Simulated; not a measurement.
Consider the substitution at a C–O bond: `CC(=O)OBCl` + `[OH][Ge]([F])([F])[F]` → `CC(=O)[O][Ge]([F])([F])[F]` + `OBCl`.

Gas-phase electronic energies from the program, PBE0-D4/def2-TZVP geometries. CBS: MP2 limit from def2 TZ/QZ plus the TZ coupled-cluster correction, frozen cores. This one scheme is used for every species. Functionals use def2-TZVPP. B3LYP here is the variant with VWN-RPA as its local correlation; programs differ in this. For Ge outer-core shells are correlated without core-valence functions, which leaves a few kJ/mol of doubt a bond. Scalar relativity is left out up to krypton. Each species was taken in one conformer, which may not be the lowest. Close contacts that the SMILES don't draw, and that count in the energies: Ge···O 2.15 Å in `CC(=O)[O][Ge]([F])([F])[F]`.

(1) Is it downhill or uphill in electronic energy at CCSD(T)/CBS, and by how much? (Best estimate.)

(2) What do these levels give: revPBE-D4, r2SCAN-D4, B3LYP-D4, r2SCAN0-D4, CAM-B3LYP-D4, PBE, r2SCAN0, RPA@PBE/def2-TZVPP, CCSD/def2-SVP, MP2/def2-TZVPP, SCS-MP2/def2-QZVPP, HF/CBS(def2)? (An estimate is asked.)

Largest T1 diagnostic among the species: 0.014.

Answers

(1) Computed: Downhill: ΔE = -0.33 eV.

(2) Computed: revPBE-D4 -0.40, r2SCAN-D4 -0.44, B3LYP-D4 -0.31, r2SCAN0-D4 -0.40, CAM-B3LYP-D4 -0.31, PBE -0.41, r2SCAN0 -0.39, RPA@PBE/def2-TZVPP -0.38, CCSD/def2-SVP -0.27, MP2/def2-TZVPP -0.36, SCS-MP2/def2-QZVPP -0.29, HF/CBS(def2) -0.11 eV.

Leaving LDA and LC-ωPBE aside and taking each functional with its dispersion term where it has one, the values, not all of them listed here, spread over 0.17 eV, from r2SCAN-D4 to BHLYP-D4. LDA lies −0.14 eV from PBE without D4. From r2SCAN to r2SCAN0 (25 % exact exchange), in def2-TZVPP and without D4, ΔE moves by +0.04 eV. The D4 term adds −0.03 eV with B3LYP and −0.02 eV with PBE0; it sums over pairs of atoms, weighted by their polarisabilities, and B3LYP, whose exchange is more repulsive, gets the larger term.

Wall-clock times of runs on species here (5 to 11 atoms): revPBE-D4/def2-TZVPP single point (4 runs), 0.75 to 11 s each on 2 to 4 threads, plus one NVIDIA H100 GPU for one of the runs; CCSD(T)/def2-QZVPP single point, 4.8 min on 2 threads. They ran on various AMD EPYC, Arm Neoverse and Intel Xeon processors (where recorded). Some hosts and some GPUs were shared with other jobs. The program was a development build.
